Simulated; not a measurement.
Saddle point of CH₁₆O₂Si₄, singlet (CH₁₂Si₄ ([CH3][Si]([SiH3])([SiH3])[SiH3]) + H₂O + H₂O → CH₁₀Si₃ ([CH3][SiH]([SiH3])[SiH3]) + SiH₄O ([OH][SiH3]) + H₂O; bonds formed: Si1–H8, Si2–O9; bonds broken: Si1–Si2, H8–O9), PBE0-D4/def2-TZVP structure:

```
23
angstrom
Si -0.4281 -0.1601 -0.5575
Si -0.2559 0.1441 2.0044
Si 1.1700 -1.8726 -0.6204
Si -2.6042 -1.0242 -0.5806
C -0.1496 1.0497 -1.9849
H 2.1829 1.5974 0.6595
O 2.6421 1.0665 -0.0047
H -0.0649 1.1930 0.5945
O 0.4157 1.9189 1.5365
H 1.0030 -0.1660 2.7215
H -0.7926 -1.2519 1.7499
H -1.3668 0.7257 2.8042
H 0.5247 -3.1821 -0.9198
H 1.8830 -2.0055 0.6775
H 2.1586 -1.5872 -1.6944
H -3.1091 -1.0661 -1.9835
H -3.5352 -0.1709 0.2104
H -2.6443 -2.4031 -0.0273
H 0.8672 1.4443 -1.9353
H -0.2772 0.5347 -2.9403
H -0.8580 1.8808 -1.9521
H 3.4031 0.6909 0.4420
H -0.1645 2.6440 1.8002
```

Energies are electronic, without zero-point energy. Barriers and step energies count from the start structure reached by relaxing down the imaginary mode; all methods use the PBE0-D4 structures, on which another method's saddle can fall below an end. Computed with an electronic-structure code (basis: def2-TZVPP, with def2-QZVPP for the basis limit); correlated methods freeze the cores. B3LYP uses VWN-RPA correlation. Extrapolation: Hartree–Fock as exp(−7.88 √X), correlation as X^−2.97.

| method | barrier (eV) | step energy (eV) |
| --- | --- | --- |
| SPW92 | 1.447 | -0.529 |
| PBE-D4 | 1.750 | -0.491 |
| BLYP-D4 | 1.928 | -0.690 |
| r2SCAN-D4 | 1.856 | -0.667 |
| B97M-V | 2.030 | -0.692 |
| PBE0-D4 | 1.965 | -0.553 |
| B3LYP-D4 | 2.090 | -0.730 |
| r2SCAN0-D4 | ? | -0.687 |
| BHLYP-D4 | ? | -0.804 |
| CAM-B3LYP-D4 | 2.147 | -0.821 |
| wB97X-V | 2.120 | -0.721 |
| wB97M-V | 2.032 | -0.743 |
| B2PLYP | ? | -0.822 |
| PBE-QIDH | 2.076 | -0.682 |
| RPA on PBE | 2.110 | -0.750 |
| HF | 2.954 | -1.070 |
| MP2 | 2.029 | -0.747 |
| CCSD | 2.297 | -0.771 |
| CCSD(T) | 2.148 | -0.718 |

(1) Fill in the withheld barriers. (Judge from chemistry; the value comes from the calculation.)

No T1 diagnostic of these runs exceeds 0.014.

## Answers

(1) The calculation gives: BHLYP-D4 2.335; r2SCAN0-D4 2.019; B2PLYP 2.136 eV. Each is the energy of the saddle less that of the start structure, by the same method.

For comparison, the barrier by CCSD(T) at an estimated basis limit (MP2 extrapolated from triple and quadruple zeta, plus CCSD(T) − MP2 in triple zeta) is 2.105 eV.

Labels in which every atom is bracketed show which atoms are joined, not bond orders.

For scale, one of the runs: CCSD(T)/def2-TZVPP, 485 basis functions, launched by `dft run in.yaml --threads 4 --pin off --events-out ev --progress --plain --max-ram 66560MiB --backend cuda --devices 0, --max-vram 37GiB`. Time: 7.5 min of wall clock on 4 CPU threads of an AMD EPYC 7R13 and a share of one NVIDIA H100; the host was shared. Peak host memory: 2.2 GiB.
